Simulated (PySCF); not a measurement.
The aim was a calculation of Na (SMILES [Na+]), charge +1, singlet with CASSCF(6,4)/STO-3G in PySCF.

The PySCF input:
```python
from pyscf import gto, scf, mcscf
import numpy

mol = gto.M(
    atom='''
Na    0.00000000    0.00000000    0.00000000
''',
    basis='sto-3g',
    charge=1,
    verbose=4,
)

mf = scf.RHF(mol)
mf.kernel()
mc = mcscf.CASSCF(mf, 4, 7)
mc.fix_spin_(ss=0.0)
mc.kernel()
occ = numpy.linalg.eigvalsh(mc.fcisolver.make_rdm1(mc.ci, mc.ncas, mc.nelecas))[::-1]
ss = mc.fcisolver.spin_square(mc.ci, mc.ncas, mc.nelecas)[0]
print('natural occupations', occ.round(4), ' <S^2>', round(ss, 4))
```

What the program printed (banner, timings and long lists left out):

```

nuclear repulsion = 0
number of shells = 5
number of NR pGTOs = 27
number of NR cGTOs = 9
basis = sto-3g
ecp = {}

******** <class 'pyscf.scf.hf.RHF'> ********
method = RHF
initial guess = minao
damping factor = 0
level_shift factor = 0
DIIS = <class 'pyscf.scf.diis.CDIIS'>
diis_start_cycle = 1
diis_space = 8
diis_damp = 0
SCF conv_tol = 1e-09
SCF conv_tol_grad = None
SCF max_cycles = 50
direct_scf = True
direct_scf_tol = 1e-13
Set gradient conv threshold to 3.16228e-05
Initial guess from minao.
init E= -159.622962727058
  HOMO = -1.50560096259606  LUMO = 0.2151405324222  gap/eV = 46.82376
cycle= 1 E= -159.782490796172  delta_E= -0.16  |g|= 0.108  |ddm|= 0.78
  HOMO = -1.7924211343207  LUMO = 0.116157524359953  gap/eV = 51.93507
cycle= 2 E= -159.784532118318  delta_E= -0.00204  |g|= 0.0221  |ddm|= 0.0859
  HOMO = -1.76413946922733  LUMO = 0.123777724046552  gap/eV = 51.37284
cycle= 3 E= -159.784615648787  delta_E= -8.35e-05  |g|= 0.000625  |ddm|= 0.0142
  HOMO = -1.76407725227653  LUMO = 0.123877310506202  gap/eV = 51.37386
cycle= 4 E= -159.784615719754  delta_E= -7.1e-08  |g|= 2.59e-05  |ddm|= 0.000458
  HOMO = -1.76408110567364  LUMO = 0.123877431119028  gap/eV = 51.37397
cycle= 5 E= -159.784615719893  delta_E= -1.4e-10  |g|= 8.19e-08  |ddm|= 2.11e-05
  HOMO = -1.76408110124098  LUMO = 0.123877452751432  gap/eV = 51.37397
Extra cycle  E= -159.784615719893  delta_E=    0  |g|= 1.66e-08  |ddm|= 6.53e-08
converged SCF energy = -159.784615719893
Traceback (most recent call last):
  File "input.py", line 17, in <module>
  File "site-packages/pyscf/mcscf/mc1step.py", line 870, in kernel
  File "site-packages/pyscf/mcscf/casci.py", line 875, in check_sanity
  File "site-packages/pyscf/mcscf/casci.py", line 825, in ncore
AssertionError
```

**Question.** Diagnose this run.

**Answer.** The active electrons leave an odd number for the core. The run stops with an error: `AssertionError`. Mend: 6 active electrons.
```diff
 mf.kernel()
-mc = mcscf.CASSCF(mf, 4, 7)
+mc = mcscf.CASSCF(mf, 4, 6)
 mc.fix_spin_(ss=0.0)
```
The mended run converges to -159.78517 Eh.
